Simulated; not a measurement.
Results of a calculation; reference values are marked as such.
U III, configuration [Rn] 5f4. Code: a radial shooting solver on a logarithmic mesh with Libxc functionals. Model: scalar-relativistic Kohn-Sham, SCAN, spin-polarised, spherical densities, finite nucleus; open shells are filled with parallel spins first (spin-orbit coupling, left out, can overturn this in heavy ions); meta-GGA in the generalised Kohn-Sham scheme; Fermi nuclear charge, rms radius 5.8571 fm.

Unscreened Slater integrals over Kohn-Sham orbitals (hartree). They are taken over the spin-up orbitals.

F0(5f,5f): 0.60491
F2(5f,5f): 0.29224
F4(5f,5f): 0.18747
F6(5f,5f): 0.13638
F0(5f,6p): 0.52812
F2(5f,6p): 0.24664
G2(5f,6p): 0.18532
G4(5f,6p): 0.13260
F0(5f,6s): 0.60078
G3(5f,6s): 0.20328
F0(5f,5d): 0.74091
F2(5f,5d): 0.32963
F4(5f,5d): 0.20639
G1(5f,5d): 0.37584
G3(5f,5d): 0.23044
G5(5f,5d): 0.16373
F0(6p,6p): 0.48936
F2(6p,6p): 0.26765
F0(6p,6s): 0.53561
G1(6p,6s): 0.33312
F0(6p,5d): 0.59866
F2(6p,5d): 0.19656
G1(6p,5d): 0.058371
G3(6p,5d): 0.055314
F0(6s,6s): 0.60510
F0(6s,5d): 0.71350
G2(6s,5d): 0.12404
F0(5d,5d): 1.0145
F2(5d,5d): 0.53782
F4(5d,5d): 0.36600

Derived for the open shells (J is the average intra-shell exchange parameter used in DFT+U). 5f: F4/F2 = 0.641, F6/F2 = 0.467, J = (286 F2 + 195 F4 + 250 F6)/6435 = 0.02397 hartree.

Run time: the run behind this needed 0.34 s on one thread (processor not recorded).
